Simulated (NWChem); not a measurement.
```json
[
 {"": "A", "SMILES": "[SiH3][Cd][F]", "formula": "CdSiH3F", "geometry optimised at": "PBE0/def2-SVP"},
 {"": "B", "SMILES": "O[Te]O", "formula": "H2TeO2", "geometry optimised at": "PBE0/def2-SVP"},
 {"": "C", "SMILES": "[SiH3][Se]Cl", "formula": "SiH3SeCl", "geometry optimised at": "PBE0/def2-SVP"},
 {"": "D", "SMILES": "[SiH2](O)S", "formula": "SiH4SO", "geometry optimised at": "PBE0/def2-SVP"}
]
```

### Question
Rank by dipole moment, lowest first, as NWChem gives it at PBE/def2-SVP; def2 core potentials past Kr. Flexible species stand in one conformer each, which need not be the lowest.

### Answer
B (0.61 D), D (0.92 D), C (1.59 D), A (2.36 D)
